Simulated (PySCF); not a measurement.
**From orbital energies to the Hartree-Fock energy**

System: CHF2 (SMILES F[CH-]F), charge -1, singlet, at a GFN2-xTB geometry. Level: HF/6-31+G* (PySCF). Sums are taken with unrounded values, so a last digit can differ.

Occupied orbital energies (Eh, each doubly occupied): -26.03929, -26.03928, -11.09315, -1.34707, -1.30169, -0.64079, -0.45799, -0.44203, -0.43084, -0.38600, -0.35119, -0.31049, -0.09099. One-electron energy -467.57801 Eh, nuclear repulsion 65.47088 Eh.

Question: Work out the total energy, and say why twice the sum of orbital energies isn't the electronic energy.

Answer: Twice the sum of the occupied levels is -137.86161 Eh. It holds the one-electron energy once and the electron-electron energy twice, since each pair is counted from both sides: 2Σε = E1 + 2 E2. So E2 = (-137.86161 - (-467.57801))/2 = 164.85820 Eh, and E = E1 + E2 + E_nuc = -237.24893 Eh. PySCF's converged energy is -237.24893 Eh.
